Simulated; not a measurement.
The rubidium ion Rb12+, 25 electrons, occupied as [Ne] 3s1 3p6 3d8 (not the ground configuration).

All-electron calculation, non-relativistic Kohn-Sham, PBE, spin-polarised, spherical densities, point nucleus; open shells are filled with parallel spins first (spin-orbit coupling, left out, can overturn this in heavy ions); relativity is left out, which matters for an element this heavy. Program: a radial shooting solver on a logarithmic mesh with Libxc functionals.

Energy parts (eV):
| part | energy |
|---|---|
| total | -78205.394 |
| kinetic | 78173.310 |
| electron-nucleus | -179263.899 |
| Hartree | 25322.483 |
| exchange-correlation | -2437.288 |

Orbitals (lengths in bohr, moments of r in powers of bohr; <r^-3> diverges for s and p1/2):
orbital	occ.	eigenvalue (eV)	<r^-3>
1s up	1	-15053.87	-
1s down	1	-15052.81	-
2s up	1	-2246.902	-
2s down	1	-2243.156	-
2p up	3	-2069.018	1524
2p down	3	-2066.039	1527
3s up	1	-564.9892	-
3s down	0	-558.6083	-
3p up	3	-500.5064	254.0
3p down	3	-494.1640	251.9
3d up	5	-385.7497	36.41
3d down	3	-379.3187	36.23

The highest occupied level is 3d down at -379.32 eV. The configuration is held as typed, so some empty levels lie below it. The density falls to 0.001 e/bohr^3 at r = 1.53 bohr. The spin density at the nucleus is 277.6 e/bohr^3 (1s 1.3, 2s -2.3, 3s 278.6). The electron density at the nucleus is 3.48e+04 e/bohr^3. Virial ratio -V/T = 2.00041. Spin moment in Bohr magnetons: 3.

Cost: the run behind this needed 0.15 s (wall time) on one thread (processor not recorded).
